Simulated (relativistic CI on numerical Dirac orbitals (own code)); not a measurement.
## Energy levels of Bk⁶¹⁺

Computed by Dirac-Coulomb-Breit CI, KLI orbitals optimised for each configuration, a model potential for QED, unscaled Slater integrals (own radial code, finite nucleus).

Configurations in the expansion (outside the closed core [Ar] 3d10): 4s2 4p6, 4s2 4p5 4d, 4s2 4p5 4f, 4s 4p6 4d, 4s 4p6 4f, 4s2 4p5 5s, 4p6 4d 4f, 4s2 4p5 5p, 4s2 4p5 5d, 4s 4p6 5s, 4s2 4p5 5f, 4s 4p6 5p, 4s2 4p5 5g, 4p6 4f 5s, 4s 4p6 5d, 4s2 4p5 6s, 4s 4p6 5f, 4s2 4p5 6p, 4s 4p6 5g, 4s2 4p5 6d, 4s2 4p5 6f, 4p6 4d2, 4p5 4d3, 4p5 4d2 4f, 4p5 4d2 5s, 4p5 4d2 5p, 4p6 4f2, 4p5 4d 4f2, 4p5 4f3, 4p5 4f2 5s, 4p5 4f2 5p, 4p6 4d 5s, 4p5 4d 4f 5s, 4p5 4d 5s2, 4p5 4d 5s 5p. Double excitations out of closed p, d and f shells are left out; levels of such configurations are missing from the list, as are those of other unlisted configurations, and high levels can miss mixing partners. These lack a partner that the ground configuration has and come out too high: 4s2 4p5 5d, 4s2 4p5 5f, 4s2 4p5 5g, 4s2 4p5 6s, 4s2 4p5 6p.

| No. | Configuration | Term | J | E (10³ cm⁻¹) | % | Landé g | Lifetime (s) |
| --- | --- | --- | --- | --- | --- | --- | --- |
| 1 | 4s2 4p6 | 1S | 0 | 0.0 | 100 |  |  |
| 2 | 4s2 4p5 4d | 3P° | 0 | 1877.6 | 100 |  |  |
| 3 | 4s2 4p5 4d | 3P° | 1 | 1948.1 | 65 | 1.147 | 3.36e-11 |
| 4 | 4s2 4p5 4d | 3F° | 3 | 1967.6 | 55 | 1.060 | 1.97e-02 |
| 5 | 4s2 4p5 4d | 3D° | 2 | 1986.2 | 53 | 1.063 | 1.71e-03 |
| 6 | 4s2 4p5 4d | 3F° | 4 | 2571.6 | 100 | 1.241 | 4.13e-07 |
| 7 | 4s2 4p5 4d | 1D° | 2 | 2602.8 | 47 | 1.200 | 3.21e-07 |
| 8 | 4s2 4p5 4d | 3D° | 3 | 2666.2 | 70 | 1.226 | 2.97e-07 |
| 9 | 4s2 4p5 4d | 1P° | 1 | 2877.2 | 56 | 0.992 | 3.47e-13 |
| 10 | 4s2 4p5 4f | 3D | 1 | 4860.5 | 99 | 0.491 | 1.03e-12 |
| 11 | 4s2 4p5 4f | 3D | 2 | 4931.3 | 60 | 0.965 | 9.21e-13 |
| 12 | 4s2 4p5 4f | 3G | 4 | 4932.2 | 55 | 1.028 | 8.33e-13 |
| 13 | 4s2 4p5 4f | 3F | 3 | 4973.0 | 52 | 0.995 | 7.94e-13 |
| 14 | 4s2 4p5 4f | 3G | 5 | 5101.4 | 100 | 1.191 | 1.29e-12 |
| 15 | 4s2 4p5 4f | 1F | 3 | 5138.5 | 45 | 1.130 | 1.33e-12 |
| 16 | 4s2 4p5 4f | 3F | 4 | 5184.0 | 70 | 1.170 | 1.24e-12 |
| 17 | 4s2 4p5 4f | 1D | 2 | 5192.6 | 64 | 0.967 | 1.52e-12 |
| 18 | 4s2 4p5 4d | 3F° | 2 | 5201.5 | 74 | 0.758 | 1.46e-09 |
| 19 | 4s2 4p5 4d | 3D° | 1 | 5433.1 | 45 | 0.833 | 7.60e-14 |
| 20 | 4s2 4p5 4d | 3P° | 2 | 5859.7 | 46 | 1.274 | 1.37e-09 |
| 21 | 4s2 4p5 4d | 3F° | 3 | 5890.0 | 43 | 1.102 | 1.23e-09 |
| 22 | 4s 4p6 4d | 3D | 1 | 6741.6 | 99 | 0.490 | 8.11e-14 |
| 23 | 4s 4p6 4d | 3D | 2 | 6779.0 | 68 | 1.102 | 8.61e-14 |
| 24 | 4s 4p6 4d | 3D | 3 | 7366.7 | 98 | 1.320 | 8.98e-14 |
| 25 | 4s 4p6 4d | 1D | 2 | 7467.4 | 69 | 1.042 | 8.85e-14 |
| 26 | 4s2 4p5 4f | 3G | 3 | 8183.9 | 73 | 0.817 | 8.27e-13 |
| 27 | 4s2 4p5 4f | 3F | 2 | 8266.0 | 44 | 0.880 | 7.44e-13 |
| 28 | 4s2 4p5 4f | 3D | 3 | 8399.3 | 52 | 1.194 | 8.23e-13 |
| 29 | 4s2 4p5 4f | 3G | 4 | 8403.3 | 41 | 1.076 | 1.31e-12 |
| 30 | 4s 4p6 4f | 3F° | 2 | 9707.3 | 100 | 0.658 | 8.61e-14 |
| 31 | 4s 4p6 4f | 3F° | 3 | 9729.6 | 72 | 1.051 | 8.22e-14 |
| 32 | 4s 4p6 4f | 3F° | 4 | 9901.9 | 100 | 1.241 | 8.51e-14 |
| 33 | 4s 4p6 4f | 1F° | 3 | 9949.3 | 72 | 1.016 | 8.64e-14 |
| 34 | 4s2 4p5 5s | 3P° | 2 | 11346.3 | 100 | 1.491 | 3.46e-11 |
| 35 | 4s2 4p5 5s | 1P° | 1 | 11371.2 | 66 | 1.158 | 4.55e-14 |
| 36 | 4s2 4p5 5p | 3P | 1 | 12018.1 | 49 | 1.507 | 5.70e-14 |
| 37 | 4s2 4p5 5p | 3D | 2 | 12028.4 | 50 | 1.156 | 5.71e-14 |
| 38 | 4s2 4p5 5p | 1P | 1 | 13482.6 | 55 | 1.316 | 8.35e-14 |
| 39 | 4s2 4p5 5p | 3D | 3 | 13483.9 | 100 | 1.326 | 8.26e-14 |
| 40 | 4s2 4p5 5p | 3P | 2 | 13522.8 | 67 | 1.327 | 8.11e-14 |
| 41 | 4p6 4d2 | 3F | 2 | 13523.9 | 71 | 0.773 |  |
| 42 | 4s2 4p5 5p | 1S | 0 | 13617.3 | 63 |  | 8.91e-14 |
| 43 | 4p6 4d2 | 3P | 0 | 13636.7 | 66 |  |  |
| 44 | 4p6 4d2 | 3F | 3 | 14155.5 | 100 | 1.074 |  |
| 45 | 4p6 4d2 | 3P | 2 | 14205.5 | 50 | 1.166 |  |

Energies count from the lowest computed level; ° marks odd parity; lifetimes are radiative, by E1, M1, E2, M2, E3 decay to levels of this space only; some are left blank where a channel outside the calculation adds to the decay or the decay crosses a small, uncertain gap.

The mean weight of the leading LS term, summed over parents, in these 45 levels is 69 %, and that of the leading jj configuration (from the same eigenvectors) 99 %, so jj coupling describes them better and the LS labels are nominal.

At this charge energies of transitions that change n are usually good to better than 1 %, and those within a shell (Δn = 0) to a few per cent.

LS names give the leading component of a level, which can be under half, so a name can repeat, a term be missing and a line seem to break the LS rules.

The calculation behind this needed 5.2 s of wall time on one thread of Intel Xeon Platinum 8375C (Ice Lake). The host was shared with other jobs, which can slow a run.
